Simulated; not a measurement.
Ca, 20 electrons, occupied as [Ar] 4s2 (the NIST ground configuration).

All-electron calculation, scalar-relativistic Kohn-Sham, LB94 model potential, spin-polarised, spherical densities, finite nucleus; Fermi nuclear charge, rms radius 3.4776 fm. Program: a radial shooting solver on a logarithmic mesh with Libxc functionals.

Energy parts (hartree):
kinetic: 689.07468
electron-nucleus: -1621.72325
Hartree: 288.48959
(The LB94 potential has no energy functional, so no total or exchange-correlation energy is given.)

Orbitals (lengths in bohr, moments of r in powers of bohr; <r^-3> diverges for s and p1/2; r(max) is where P^2 peaks):
| orbital | occ. | eigenvalue (hartree) | <r^4> | r(max) | <r^-3> | <r^2> |
|---|---|---|---|---|---|---|
| 1s | 2 | -147.2329 | 0.0001596 | 0.05028 | - | 0.007883 |
| 2s | 2 | -15.89199 | 0.04269 | 0.3004 | - | 0.1558 |
| 2p | 6 | -12.97464 | 0.03542 | 0.2461 | 190.6 | 0.1311 |
| 3s | 2 | -1.91900 | 3.905 | 0.9925 | - | 1.549 |
| 3p | 6 | -1.22837 | 6.232 | 1.048 | 20.24 | 1.887 |
| 3d | 0 | -0.25463 | 50.91 | 1.243 | 1.204 | 4.404 |
| 4s | 2 | -0.24090 | 437.9 | 3.104 | - | 16.28 |
| 4p | 0 | -0.14098 | 1476 | 4.250 | 1.209 | 29.84 |
| 4f | 0 | -0.02720 | 216100 | 15.57 | 0.0004649 | 370.4 |
| 5s | 0 | -0.07693 | 14300 | 8.629 | - | 98.47 |

The highest occupied level is 4s at -6.555 eV. The configuration is held as typed, so some empty levels lie below it. Summed over all electrons, <r^2> = 48.10 bohr^2, which gives a Langevin (diamagnetic) susceptibility term of -38.1 x 10^-6 cm^3/mol. The density falls to 0.001 e/bohr^3 at r = 4.94 bohr.

Cost: the run behind this took 5.7 s (wall time) on one thread (processor not recorded).
